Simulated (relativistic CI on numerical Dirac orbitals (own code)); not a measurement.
# One change at a time: Cm LXX

Base calculation: Dirac-Coulomb-Breit CI, KLI orbitals optimised for each configuration, a model potential for QED, unscaled Slater integrals.

Configuration list (outside the closed core [Ne]): 3s2 3p6 3d9, 3s2 3p5 3d10, 3s 3p6 3d10, 3s2 3p6 3d8 4s, 3s2 3p6 3d8 4p, 3s2 3p4 3d10 4s, 3s2 3p6 3d8 4d, 3s2 3p5 3d9 4s, 3s2 3p6 3d8 4f, 3s2 3p4 3d10 4p, 3s2 3p4 3d10 4d, 3s2 3p5 3d9 4p, 3s2 3p6 3d7 4s2, 3s 3p5 3d10 4s, 3s2 3p6 3d7 4s 4p, 3s2 3p5 3d9 4d. Levels of other configurations are missing.

Variants: (1) valence Slater integrals scaled by 0.9; (2) Breit term removed. Shifts of the energy above 3s2 3p6 3d9 2D_5/2, in eV, for the lowest level and the first level of each name with at least 55 % of one term (blank where a level changes its place among those of its configuration and J or its character, or is not in the variant):

| Level | Base | Δ(1) | Δ(2) |
| --- | --- | --- | --- |
| 3s2 3p6 3d9 2D_5/2 | 0.00 | 0.00 | 0.00 |
| 3s2 3p6 3d9 2D_3/2 | 231.87 | -0.03 | +3.83 |
| 3s2 3p5 3d10 2P°_3/2 | 779.50 | +0.16 | +6.27 |
| 3s2 3p5 3d10 2P°_1/2 | 1944.51 | +0.32 | +17.78 |
| 3s 3p6 3d10 2S_1/2 | 2317.43 | +0.03 | +7.32 |
| 3s2 3p6 3d8 4s 4F_9/2 | 3013.44 | +1.12 | +2.81 |
| 3s2 3p6 3d8 4s 2F_7/2 | 3018.01 | +0.68 | +2.50 |
| 3s2 3p6 3d8 4s 2S_1/2 | 3058.42 | -2.75 | -1.24 |
| 3s2 3p6 3d8 4p 2P°_1/2 | 3211.63 | -2.51 | -4.73 |
| 3s2 3p6 3d8 4s 4F_7/2 | 3244.79 | +1.37 | +6.21 |
| 3s2 3p6 3d8 4s 4F_5/2 | 3246.16 | +1.28 | +5.88 |
| 3s2 3p6 3d8 4s 2G_9/2 | 3264.48 | -0.81 | +7.97 |
| 3s2 3p6 3d8 4s 2G_7/2 | 3265.78 | -0.88 | +7.56 |
| 3s2 3p6 3d8 4s 2P_1/2 | 3269.78 | -0.84 | +3.78 |

At this charge energies of transitions that change n are usually good to better than 1 %, and those within a shell (Δn = 0) to a few per cent.

Ionisation energy from the two ground configurations alone: base 8440.67 eV; Breit term removed 8449.67 eV. The NIST ASD value (theoretical) is 8440 eV.

LS names give the leading component of a level, which can be under half, so a name can repeat, a term be missing and a line seem to break the LS rules.

Run times: 3 timed runs behind this took 0.75 to 0.99 s of wall time each, on one thread (processor not recorded).
